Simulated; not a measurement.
Computed with an electronic-structure code on PBE0-D4/def2-TZVP structures; ΔE is electronic, products minus reactants. CCSD(T)/CBS is the MP2 limit (def2-TZVPP, def2-QZVPP) plus CCSD(T) − MP2 in def2-TZVPP, frozen cores. Functionals use def2-TZVPP. B3LYP here is the variant with VWN-RPA as its local correlation; programs differ in this. def2 core potentials past Kr. For Sn outer-core shells are correlated without core-valence functions, which leaves a few kJ/mol of doubt a bond. One conformer a species, not always the lowest.

Reaction (formal exchange of groups at a B–Sn bond): `O[BH][SnH2][F]` + `BC=C` → `BC(=C)BO` + `[F][SnH3]`

`O[BH][SnH2][F]`:

Z-matrix (Å, degrees):
```
Sn
B 1 2.268
F 1 1.976 2 88.0
H 1 1.707 2 122.7 3 104.9
H 1 1.707 2 122.7 3 -104.9
O 2 1.334 1 110.0 3 0.0
H 2 1.194 1 129.8 3 -180.0
H 6 0.975 2 112.4 1 0.0
```

`BC=C`:

```xyz
8

B     1.215    0.358   -0.215
C    -0.206    0.365    0.364
C    -1.093   -0.571    0.001
H     1.515   -0.501   -0.995
H     2.028    1.181    0.090
H    -0.531    1.121    1.076
H    -0.818   -1.349   -0.707
H    -2.109   -0.604    0.385
```

`BC(=C)BO`:

Cartesian coordinates in Å:
```
B -1.215 0.683 0.524
C 0.182 0.178 0.120
C 1.253 0.863 0.569
B 0.426 -1.080 -0.777
O -0.595 -1.817 -1.267
H -2.218 0.124 0.161
H -1.337 1.653 1.216
H 2.272 0.564 0.323
H 1.151 1.746 1.196
H 1.534 -1.440 -1.068
H -1.454 -1.473 -0.997
```

`[F][SnH3]`:

Z-matrix (Å, degrees):
```
Sn
F 1 1.926
H 1 1.701 2 104.7
H 1 1.701 2 104.7 3 -120.0
H 1 1.701 2 104.7 3 120.0
```

```tsv
level	ΔE (kcal/mol)	difference from CCSD(T)/CBS
r2SCANh-D4	-2.9	-0.6
PBE-QIDH	-3.9	-1.6
revPBE	-0.9	1.4
B3LYP	-2.3	0.0
BHLYP	-4.4	-2.1
CCSD/def2-SVP	-3.4	-1.1
MP2/def2-TZVPP	-3.4	-1.1
SCS-MP2/def2-TZVPP	-3.8	-1.5
MP2/CBS(def2)	-2.4	-0.1
CCSD/CBS(def2)	-2.7	-0.4
CCSD(T)/CBS	-2.3	0
```

Question: What do rigid-rotor, harmonic-oscillator terms from PBE0-D4/def2-TZVP frequencies (298.15 K, 1 bar) make of the CCSD(T)/CBS value? (Best estimate.)

Answer: The calculation gave: ΔZPE = -1.8 kcal/mol, ΔH = -4.2 kcal/mol, ΔS = -11 J/(mol·K), ΔG = -3.5 kcal/mol.

Largest T1 diagnostic among the species: 0.015.

From PBE to PBE0 (25 % exact exchange), in def2-TZVPP and without D4, ΔE moves by −1.7 kcal/mol. In def2-TZVPP, CCSD(T) changes the Hartree–Fock value by +4.1 kcal/mol (the triples alone add +0.4 kcal/mol) and MP2 changes it by +4.1 kcal/mol. At CCSD(T), def2-SVP lies −0.9 kcal/mol from the extrapolated value and def2-TZVPP −1.1 kcal/mol.

CCSD(T)/CBS has its own doubt, a few kJ/mol and more with outer-core shells, so smaller differences from it don't rank the levels.

Wall-clock times of runs on species here (5 to 11 atoms): PBE0-D4/def2-TZVPP single point (4 runs), 0.85 to 3 s each; CCSD(T)/def2-SVP single point (4 runs), 0.85 to 5.5 s each; r2SCANh-D4/def2-TZVPP single point (4 runs), 1.4 to 4.3 s each; MP2/def2-QZVPP single point (4 runs), 3.6 to 28 s each; CCSD(T)/def2-TZVPP single point (4 runs), 7.5 s to 3.9 min each; PBE0-D4/def2-TZVP vibrational analysis (4 runs), 22 s to 2.2 min each. They ran on 2 threads of AMD EPYC 7B13 or Intel Xeon Platinum 8581C (where recorded). Some hosts were shared with other jobs. The program was a development build.
